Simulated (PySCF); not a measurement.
## Correlation energy of Ir⁻ (iridium, charge -1)

[Xe] 4f14 5d8 6s2, high-spin 3F determinant. Computed with PySCF 2.14 in aug-cc-pwCVTZ-PP with ECP60MDF (8s8p7d4f3g, 122 functions), with scalar relativity through the core potential. Frozen: 5s2 5p6; 10 electrons correlated.

```csv
level,correlation energy (mhartree)
CCSD,-303.90
(T),-20.02
CCSD(T),-323.92
```

Diagnostics: T1 = 0.058, D1 = 0.2437, largest double amplitude 0.050.

Spin-orbit coupling, absent here, splits the open shell strongly. T1 exceeds 0.03, a sign that the reference determinant is poor.

Cost of the coupled-cluster step: of the order of 80 core-seconds, for 10 correlated electrons.
